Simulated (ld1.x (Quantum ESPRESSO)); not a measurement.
## Am (Z = 95): TM pseudisation with PBEsol, scalar-relativistic reference atom.

The input file (ld1.x (Quantum ESPRESSO) 7.5):

```
&input
   title='Am', zed=95., rel=1, dft='PBESOL', iswitch=3,
   config='[Rn] 5f7 6d0 7s2 7p0',
   nld=4, rlderiv=3.30, eminld=-6.0, emaxld=5.0, deld=0.02
 /
 &inputp
   pseudotype=2, tm=.true., lloc=-2, rcloc=1.35,
   nlcc=.true., rcore=1.25,
   file_pseudopw='Am.UPF', file_wfcaegen='ae.wfc', file_wfcncgen='nc.wfc', file_beta='beta', file_chi='chi'
 /
4
6S  1  0   2.00   0.00  2.15  2.15  0.0
6P  2  1   6.00   0.00  2.30  2.30  0.0
6D  3  2   0.00   0.00  3.05  3.05  0.0
5F  4  3   7.00   0.00  1.70  1.70  0.0
 &test
   configts(1)='5f7 6s2 6p6 6d0 7s2 7p0'
 /
```

Command:

```bash
ld1.x < Am.in > Am.out
```

The program printed (shortened: banner, matrices, multipoles, cross overlaps and the repeated all-electron block are left out):

```
[... start of the log left out ...]
      Integrated core pseudo-charge :   8.65

      Wfc   6S  rcut= 2.162  Using Troullier-Martins method

      Wfc   6P  rcut= 2.273  Using Troullier-Martins method

      Wfc   6D  rcut= 3.068  Using Troullier-Martins method

      Wfc   5F  rcut= 1.684  Using Troullier-Martins method

       Warning: n=2, l=0 expected 1 nodes, found 2
       Setting wfc to zero for this iteration
       (This warning will only be printed once per wavefunction)

     ------------------- End of pseudopotential generation -------------------

     Computing logarithmic derivative in   3.28673

       Warning: n=1, l=0 expected 0 nodes, found 1
       Setting wfc to zero for this iteration
       (This warning will only be printed once per wavefunction)

       Warning: n=2, l=1 expected 0 nodes, found 1
       Setting wfc to zero for this iteration
       (This warning will only be printed once per wavefunction)

       Warning: n=4, l=3 expected 0 nodes, found 1
       Setting wfc to zero for this iteration
       (This warning will only be printed once per wavefunction)

 %%%%%%%%%%%%%%%%%%%%%%%%%%%%%%%%%%%%%%%%%%%%%%%%%%%%%%%%%%%%%%%%%%%%%%%%%%%%%%
     Error in routine run_pseudo (1):
     Errors in PS-KS equation
 %%%%%%%%%%%%%%%%%%%%%%%%%%%%%%%%%%%%%%%%%%%%%%%%%%%%%%%%%%%%%%%%%%%%%%%%%%%%%%

     stopping ...
```

The run stopped because the pseudo-atom solver did not find the valence states with the expected number of nodes, which is the usual sign of a ghost state.

The run took about 1 s on one core of a shared server CPU.
